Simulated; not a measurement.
Z-matrix (Å, degrees):
```
Si
C 1 1.865
H 1 1.485 2 110.8
H 1 1.484 2 107.7 3 -119.5
H 1 1.485 2 110.8 3 120.9
C 2 1.321 1 122.4 3 -62.2
H 2 1.083 1 120.8 3 117.8
Br 6 1.875 2 126.3 1 -180.0
F 6 1.326 2 122.5 1 0.0
```

Total charge 0; spin multiplicity 1.

Problem. List the ωB97M-V/def2-TZVPP orbital energies in eV (the Gaussian-basis code of the program). (Estimate.)

Solution. Computed: Occupied: -13157.47, -1807.14, -1709.79, -1538.01, -1537.92, -1537.92, -678.89, -285.66, -281.74, -242.64, -182.41, -182.10, -182.09, -148.23, -102.34, -102.33, -102.33, -75.77, -75.68, -75.67, -75.42, -75.42, -38.15, -26.39, -24.08, -20.13, -18.22, -17.34, -16.86, -15.83, -14.02, -12.57, -12.33, -12.14, -11.98, -11.08, -9.80. Lowest empty: 1.21, 1.82, 2.36, 3.05, 3.28, 3.83, 3.93, 4.90.

Wall time of a run on this molecule: B97M-V/def2-TZVPP single point, 9.5 s. It ran on 4 threads (processor not recorded). Development build of the program.
